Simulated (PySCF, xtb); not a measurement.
C₄H₆BNO, SMILES CC1=CB(O)C=N1.

GFN2-xTB in xtb at its own geometry gives an orbital gap of 1.63 eV and a dipole moment of 3.03 D.

Coordinates come from a PBE-D3(BJ)/def2-SVP optimisation. This is a generated structure with no PubChem entry under its InChIKey; it may be hypothetical. One conformer was computed; it need not be the lowest.

Q: What does PySCF with r2SCAN/def2-TZVP give? (An estimate is asked for; the answer gives what the named calculation found.)

A: gap 2.72 eV (levels -6.00 and -3.28 eV), dipole 2.48 D.
